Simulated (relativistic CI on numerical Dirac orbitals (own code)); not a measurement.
# Np²⁹⁺: q coefficients

Method of calculation: Dirac-Coulomb-Breit CI, KLI orbitals optimised for each configuration, derivatives by finite differences, unscaled Slater integrals, QED left out (own radial code, finite nucleus).

Configuration list (outside the closed core [Kr] 4d10): 4f¹⁴5s²5p², 4f¹⁴5s5p³, 4f¹⁴5s²5p5d, 4f¹⁴5p⁴, 4f¹⁴5s²5d², 4f¹⁴5s5p²5d, 4f¹⁴5s²5p5f, 4f¹²5s²5p⁴. Levels of other configurations are missing.

With x = (α/α₀)² − 1 an excitation energy changes as ω = ω₀ + qx; K = 2q/ω₀ is the relative enhancement. Terms are leading LS components, so labels can repeat.

Lowest level 4f¹⁴5s²5p² ³P0.

```tsv
Level	ω₀ (cm⁻¹)	q (cm⁻¹)	K
4f¹⁴5s²5p² ³P1	574516	851900	2.97
4f¹⁴5s²5p² ¹D2	597007	850900	2.85
4f¹⁴5s5p³ ³P°2	1134700	994300	1.75
4f¹⁴5s²5p² ³P2	1189175	1.705e+06	2.87
4f¹⁴5s5p³ ³D°1	1217635	987600	1.62
4f¹⁴5s²5p² ¹S0	1238460	1.705e+06	2.75
4f¹⁴5s²5p5d ³F°2	1454246	897400	1.23
4f¹⁴5s²5p5d ³D°1	1549432	892900	1.15
4f¹⁴5s²5p5d ³P°2	1598212	1.176e+06	1.47
4f¹⁴5s²5p5d ³F°3	1608054	1.075e+06	1.34
4f¹⁴5s5p³ ³D°2	1709072	1.66e+06	1.94
4f¹⁴5s5p³ ³D°3	1749621	1.77e+06	2.02
4f¹⁴5s5p³ ³P°0	1772403	1.827e+06	2.06
4f¹⁴5s5p³ ³P°1	1815907	1.837e+06	2.02
4f¹⁴5s5p³ ¹D°2	1828982	1.808e+06	1.98
4f¹⁴5s5p³ ³S°1	1836416	1.81e+06	1.97
4f¹⁴5s5p²5d ⁵F1	2008432	1.047e+06	1.04
4f¹⁴5s5p²5d ³D2	2025731	1.053e+06	1.04
4f¹⁴5s²5p5d ³D°2	2118101	1.742e+06	1.64
4f¹⁴5s²5p5d ³P°1	2125441	1.757e+06	1.65
4f¹⁴5s²5p5d ³P°0	2127420	1.741e+06	1.64
4f¹⁴5s²5p5d ³F°3	2129227	1.734e+06	1.63
4f¹⁴5s5p²5d ³D3	2151524	1.167e+06	1.08
```

At this charge energies of transitions that change n are usually good to better than 1 %, and those within a shell (Δn = 0) to a few per cent.
